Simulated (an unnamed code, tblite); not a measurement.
Cost and result up the ladder for (MeMg-mu-H)2 (C₂H₈Mg₂) (12 atoms). Total charge 0; singlet. Geometry: B3LYP-D4/def2-SVP.

```tsv
atom	x (Å)	y (Å)	z (Å)
Mg1	0.3671	-0.2592	1.3269
C2	0.9594	-0.6112	3.3024
H3	0.8722	-0.8062	-0.4031
Mg4	-0.4011	0.2342	-1.3218
C5	-0.9541	0.6178	-3.3027
H6	-0.9117	0.7746	0.4086
H7	1.2310	-1.6682	3.4715
H8	0.1659	-0.3572	4.0268
H9	1.8454	-0.0090	3.5738
H10	-1.9473	1.0945	-3.3736
H11	-0.2366	1.2950	-3.8005
H12	-0.9903	-0.3051	-3.9084
```

The unnamed code on 4 threads of Arm Neoverse V2 on a shared host; xTB runs through tblite. Times are rough, summed over both states, and most runs start from the orbitals of an earlier one. PBE0-D4/def2-TZVP serves as the yardstick here, not as an exact answer. The other state is a doublet.

The xTB rows come from tblite.

Raw xTB energies of ions are shifted by several eV.

```
                         level  functions  wall time  vertical IE (eV)  difference from PBE0-D4/def2-TZVP (eV)
                      GFN1-xTB         32          -             13.37                                    4.92
                      GFN2-xTB         34          -             11.78                                    3.32
PBE-D4/def2-TZVP (with forces)        174      4.3 s              8.10                                   -0.36
             PBE0-D4/def2-TZVP        174      5.5 s              8.46                                    0.00
           r2SCAN-D4/def2-TZVP        174      8.9 s              8.13                                   -0.33
```
